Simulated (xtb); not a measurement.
xtb input:

```bash
xtb mol.xyz --gfn 1 --sp --chrg 1 --uhf 0
```
mol.xyz:
```
2

Pb    -0.00000000    -0.00000000    -0.40746333
Cl     0.00000000     0.00000000     1.96541136
```

**Question.** Which total energy does the run end on?

**Answer.** -5.47082 Eh (GFN1-xTB).
